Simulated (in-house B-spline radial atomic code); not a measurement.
Ionising Bh8+ with different functionals

Computed with an all-electron radial atomic-structure program (B-spline basis): scalar-relativistic (spin-free X2C) Hamiltonian, Fermi nucleus of rms radius 5.97332 fm, spin-polarised at highest spin, spherical fractional occupations for the functionals, and exact exchange of hybrids averaged over the configuration. The ionisation energy is the difference of two self-consistent energies, [Rn] 5f13 → [Rn] 5f12, without Breit or QED terms; ε is the level of the shell that loses the electron (its least bound occupied spin orbital). There is no spin-orbit coupling in this Hamiltonian.

| method | rung | ΔSCF (eV) | -ε(5f) (eV) |
| --- | --- | --- | --- |
| PBE0 | global hybrid | 156.55 | 148.53 |
| B3LYP | global hybrid | 156.45 | 147.69 |
| TPSSh | global hybrid | 156.55 | 146.33 |
| BHandHLYP | global hybrid | 156.08 | 151.76 |
| r2SCAN0 | global hybrid | 156.89 | 148.93 |
| B97-1 | global hybrid | ? | ? |
| HSE06 | range-separated hybrid | 156.50 | 148.06 |
| wB97X | range-separated hybrid | 156.34 | 150.65 |
| CAM-B3LYP | range-separated hybrid | ? | ? |
| LC-wPBE | range-separated hybrid | 156.50 | 150.48 |

(1) What does B97-1 give?

(2) What does CAM-B3LYP give?

(3) Among the functionals, which spreads more, the ΔSCF values or the orbital energies?

(4) How do they compare with the NIST value?

## Answers

(1) ΔSCF 156.50 eV, and -ε(5f) = 147.87 eV.

(2) ΔSCF 156.35 eV, and -ε(5f) = 149.65 eV.

(3) The orbital energies: ΔSCF values span about 0.81 eV and the orbital energies 5.43 eV; here energy differences depend much less on the functional than eigenvalues do.

(4) NIST lists 148 eV ± 2.2 (tabulated theory, ground level to ground level). Errors run from +8.08 to +8.89 eV. The correlated functionals all miss on the same side by more than they spread, so the cause is common to them (spin-orbit coupling, Breit-QED terms, multiplet and fine-structure energies, or a listed next ion that isn't the cheapest removal here) and closeness doesn't rank the functionals.

Run times: 10 timed runs behind this needed 1.1 to 6 s of wall time each (median 1.5 s), on one thread (processor not recorded).
